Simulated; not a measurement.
Values are calculated unless marked as measured or tabulated.
Exchange energies: the exact (Fock) value of the Kohn-Sham orbitals and density-functional approximations, as 100 (|E| - |E exact|)/|E exact|, negative where the magnitude is too small. Species: No [Rn] 5f14 7s2; Be+ [He] 2s1. Level of theory: non-relativistic Kohn-Sham, exchange-only PBE, spin-polarised, spherical densities, point nucleus (a radial shooting solver on a logarithmic mesh with Libxc functionals). Every spin shell is full or empty, so the densities are truly spherical. Functionals are evaluated on that one density, not self-consistently.

functional             No       Be+
exact (hartree)  -511.644  -2.49336
LDA                 -3.36    -13.40
PBE                 -0.29     -1.18
PBEsol              -1.58     -5.55
revPBE              -0.22     +0.17
OPTX                +2.22     -0.04
WC                  -0.52     -3.24
AM05                -3.20    -10.42
G96                 +0.52     -0.03
revTPSS             -0.84     +0.29
MS2                 -0.64     +0.53
Tao-Mo              -0.79     +0.57
MVS                 +0.05     -0.06

Cost: of two timed runs behind this, the shorter needed 0.13 s of wall time and the longer 0.53 s, on one thread (processor not recorded).
